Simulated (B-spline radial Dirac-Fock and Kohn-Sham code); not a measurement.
# Compton profile of Fm³³⁺

System: Fm³³⁺, configuration [Kr] 4d10 4f14 5s2 5p5.

The run's input, task.json:

```json
{"items": [{
  "Z": 100,
  "q": 33,
  "cfg": [[1, 0, 2], [2, 0, 2], [2, 1, 6], [3, 0, 2], [3, 1, 6], [3, 2, 10], [4, 0, 2], [4, 1, 6], [4, 2, 10], [4, 3, 14], [5, 0, 2], [5, 1, 5]],
  "A": 257,
  "rrms": 5.8852,
  "do": ["scatter"],
  "s": [0.0, 0.08, 0.1, 0.12, 0.14, 0.17, 0.21, 0.25, 0.29, 0.35, 0.42, 0.51, 0.6, 0.72, 0.87, 1.04, 1.24, 1.48, 1.77, 2.12, 2.54, 3.04, 3.64],
  "pz": [0, 0.1, 0.14, 0.2, 0.28, 0.4, 0.56, 0.8, 1.1, 1.6, 2.3, 3.2, 4.5, 6.4, 9.0, 13.0, 18.0, 25.0, 36.0, 51.0, 72.0],
  "hv_scatter": [1000, 2000, 8047.8, 17479.3, 20000, 30000, 500000, 1000000]
}]}
```

Launch: `python xray_run.py task.json out`

These are calculated numbers from a B-spline atomic structure program; the model is the impulse approximation on configuration-average Dirac-Fock orbitals. pz is in atomic units of momentum; subshell profiles are per electron, for a selection of subshells; open shells are spread over both j values by their weights.

```tsv
pz	J total	J 2s1/2	J 4p1/2	J 4d5/2	J 5p3/2
0	3.275	0.0234	0.0619	0.0521	0.124
0.4	3.263	0.0234	0.0619	0.0521	0.123
0.56	3.251	0.0234	0.0619	0.0521	0.123
0.8	3.226	0.0234	0.0619	0.0521	0.123
1.1	3.182	0.0234	0.0618	0.0521	0.121
1.6	3.079	0.0233	0.0616	0.0521	0.115
2.3	2.882	0.0231	0.0608	0.0520	0.0976
3.2	2.590	0.0229	0.0582	0.0516	0.0639
4.5	2.230	0.0223	0.0507	0.0493	0.0253
6.4	1.853	0.0213	0.0341	0.0405	0.0142
9	1.338	0.0194	0.0141	0.0224	0.00931
13	0.7684	0.0159	0.00477	0.00544	0.00186
18	0.4317	0.0114	0.00422	0.00234	0.00147
25	0.2181	0.00612	0.00159	0.00195	0.000376
36	0.09255	0.00187	0.000282	0.000643	0.000118
51	0.03722	0.000602	0.000239	0.000101	8.07e-05
72	0.01455	0.000537	0.000114	9.66e-06	2.31e-05
```

J(0) = 3.275. The 5p3/2 subshell gives the largest part, 13 %.

Mean momentum ⟨p⟩ by subshell (a.u.): 1s1/2 132, 2s1/2 46.8, 2p1/2 60.3, 2p3/2 45.6, 3s1/2 22.8, 3p1/2 27.1, 3p3/2 22.7, 3d3/2 27.3, 3d5/2 26.1, 4s1/2 12.4, 4p1/2 14.0, 4p3/2 12.2, 4d3/2 13.8, 4d5/2 13.3, 4f5/2 14.8, 4f7/2 14.6, 5s1/2 7.17, 5p1/2 7.82, 5p3/2 7.14.
